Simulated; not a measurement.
Question: The table gives one normalised radial function P(r) = r R(r) (large component) of Th7+ in [Hg] 6p3 (r in bohr). Method: Dirac Kohn-Sham, BLYP, spin-unpolarised, spherical densities, finite nucleus; open shells fill j = l - 1/2 first; Fermi nuclear charge, rms radius 5.7848 fm; computed with a radial shooting solver on a logarithmic mesh with Libxc functionals.

r           P
0.001329   0.0778
0.001787   0.0923
0.002384   0.1068
0.003205   0.1208
0.004274   0.1308
0.005747   0.1333
0.007665   0.1229
0.01022    0.0935
0.01374    0.0386
0.01833   -0.0383
0.02465   -0.1277
0.03287   -0.1924
0.0442    -0.1854
0.05895   -0.0688
0.07925    0.1353
0.1057     0.2790
0.141      0.1898
0.1895    -0.1501
0.2528    -0.3943
0.3399    -0.1638
0.4533     0.3766
0.6095     0.5529
0.8129    -0.0010
1.093     -0.7787
1.458     -1.0068
1.944     -0.6606
2.614     -0.2278
3.486     -0.0399
4.687     -0.0026

Which n and l does it have? It may be an empty orbital.

Answer: n = 6, l = 0: the number of nodes gives n - l - 1 = 5, the rise at small r points to l (this Dirac orbital starts outside the nucleus as r^gamma with gamma = sqrt((l + 1)^2 - (Z/c)^2) = 0.75; the j = 1/2 orbital of l + 1 starts with the same power, but with a smaller coefficient, and then steepens), and the extent must fit the shell. The curve is that of 6s1/2. 6s1/2: eigenvalue -117.10 eV, 5 radial nodes at r = 0.0160, 0.0656, 0.169, 0.372, 0.813 bohr, <r> = 1.47 bohr, 90 % of the charge inside 2.05 bohr.

The calculation behind this took 0.18 s of wall time on one thread (processor not recorded).
